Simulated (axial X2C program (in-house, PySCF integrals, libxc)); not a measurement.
**Which molecule has these constants?**

All values come from calculations with an in-house relativistic program for diatomic molecules, spin-free (one-electron X2C) or two-component (2c: spin–orbit coupling with atomic mean-field Coulomb and Gaunt terms, which also bring small scalar terms), in Dyall basis sets with cores contracted in-house; open shells are unrestricted.

A two-component CCSD(T) calculation in a Dyall 3-zeta basis gave Re = 2.141 Å, ωe = 575.3 cm⁻¹, De = 3.30 eV, Ω = 0.

**Question.** Which molecule is it?
A. BCl
B. BAt
C. BI

**Answer.** C. The others have BCl 1.726 Å and 834.7 cm⁻¹ (Ω = 0); BAt 2.258 Å and 513.8 cm⁻¹ (Ω = 0).

Frozen shells (counts by l): BI I 4s3p2d, B 1s, 10 electrons correlated; BCl Cl 2s1p, B 1s, 10 electrons correlated; BAt At 5s4p3d1f, B 1s, 10 electrons correlated. Coupled cluster in natural virtuals with an MP2 remainder. Where the outer core of a metal is frozen, bonds come out longer and ionisation energies lower.

Each entry is the lowest single determinant of a limited PBE0 search at one distance. De goes to single-determinant-based atoms at the same level (for ions the charge split of lowest energy) and is withheld (n/a) where an atom does not fit its ground term or J level. Main or longest-lived isotopes.

Time and hardware: 3 timed runs behind this (inputs of 2 atoms) took 23 to 29 s of wall time each, on one thread of various AMD EPYC, Arm Neoverse and Intel Xeon processors. The hosts were shared, so the times are rough.
